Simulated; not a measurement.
Task: Charge is removed step by step from the 3d level of Es, starting from [Rn] 5f11 7s2. Method: scalar-relativistic Kohn-Sham, PBEsol, spin-unpolarised, spherical densities, finite nucleus; Fermi nuclear charge, rms radius 5.85 fm (estimated from 0.836 A^(1/3) + 0.57 fm); computed with a radial shooting solver on a logarithmic mesh with Libxc functionals. At the starting occupation the eigenvalue is -4418.5 eV. Estimate the energy to remove one whole electron from this level, the eigenvalue at the end, and how far E(n) bends from a straight line.

Result: Delta-SCF 4458.8 eV; final eigenvalue -4522.9 eV; the deviation from the straight line is -13.037 eV at 0.5 electron removed, the largest on the grid computed. Slater's transition state (half an electron removed) gives 4470.2 eV. Integrating minus the eigenvalue over the occupation (Janak's theorem) gives 4470.3 eV. In this scalar-relativistic scheme the density is built from large components alone, so the theorem holds only approximately. The mean slope of the eigenvalue, de/dn, is 104 eV per electron.

Time and hardware: 5 timed runs behind this took 0.23 to 0.24 s of wall time each (median 0.24 s), on one thread (processor not recorded).
